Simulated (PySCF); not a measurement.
A geometry optimisation on Si(vinyl)2(NMeEt)2, `N([Si](N(C)CC)(C=C)C=C)(C)CC`.

Method: PBE0-D3(BJ)/def2-SVP geometry optimisation, gas phase (PySCF 2.14.0). Start geometry: GFN2-xTB. The command runs a driver script over a list of jobs; the input below is this job's line of settings and its coordinates in Å.

Command:
```bash
OMP_NUM_THREADS=2 python probes_run.py task.json out
```

Input:
```
{"job": {"xc": "PBE0", "basis": "def2-SVP", "d3": "d3bj", "grid": 1, "maxiter": 40, "shake": 0.03, "kind": "geom"}, "charge": 0, "multiplicity": 1}
Si     0.605400    -0.246720     0.301520
C      0.556080    -0.227730     2.174770
C     -0.186990     0.591050     2.930600
H      1.326260    -0.928860     2.646550
H     -0.790990     1.322960     2.504490
H     -0.093940     0.579560     4.028500
C      2.358580    -0.150750    -0.345500
C      3.406720     0.358640     0.309950
H      2.513930    -0.550350    -1.268770
H      3.230560     0.762480     1.338070
H      4.341970     0.333900    -0.036690
N     -0.241390     1.234120    -0.304670
C     -1.755810     1.309330    -0.637170
C      0.395550     2.472220    -0.561970
C      0.768010     2.626820    -2.061350
H     -2.158050     2.116680    -0.008860
H     -1.858950     1.499100    -1.676090
H     -2.151050     0.347630    -0.320700
H     -0.168480     3.284430    -0.225680
H      1.298840     2.475100     0.004740
H      1.286530     3.585390    -2.231590
H      1.413210     1.767310    -2.436090
H     -0.101630     2.738830    -2.728100
N     -0.272600    -1.579490    -0.292050
C     -0.537540    -1.807410    -1.653980
C     -0.765910    -2.591980     0.596210
C     -2.198470    -2.489100     1.084000
H     -0.082750    -2.652380    -2.025620
H     -1.654860    -1.887240    -1.841290
H     -0.259920    -0.873770    -2.276700
H     -0.652210    -3.607240     0.089100
H     -0.086350    -2.696740     1.434300
H     -2.498750    -3.218070     1.702520
H     -2.272430    -1.511280     1.588290
H     -2.857670    -2.383220     0.148480
```

Output:
```
step   0  E = -792.08904565  max force = 0.090822
step   1  E = -792.13837605  max force = 0.042308
step   2  E = -792.14762411  max force = 0.010058
step   3  E = -792.14985915  max force = 0.007106
step   4  E = -792.15040189  max force = 0.001582
step   5  E = -792.15062219  max force = 0.001073
step   6  E = -792.15095540  max force = 0.002038
step   7  E = -792.15113413  max force = 0.002063
step   8  E = -792.15119783  max force = 0.001045
step   9  E = -792.15123719  max force = 0.000744
step  10  E = -792.15125980  max force = 0.000664
step  11  E = -792.15128107  max force = 0.000822
step  12  E = -792.15128952  max force = 0.000369
optimisation converged
```

Energies in Eh; «max force» is the largest Cartesian gradient component in Eh/bohr.

Problem. Give the first gradient maximum in eV/Å.

Solution. With 1 Eh/bohr = 51.422 eV/Å, 4.670 eV/Å.

Problem. How much energy does the optimisation release, in eV?

Solution. E(step 0) − E(last step) = 0.062244 Eh, which is 1.694 eV.

Summary of the converged run: final energy -792.15129 Eh after 12 steps; dipole 0.24 D.

On 2 threads, Intel Xeon 6975P-C (x86_64) (shared host), this took 6.2 min wall, 14 min CPU and 2.6 GiB of memory at its peak.
Labels such as C1 count atoms from 1, the log's own numbers from 0.
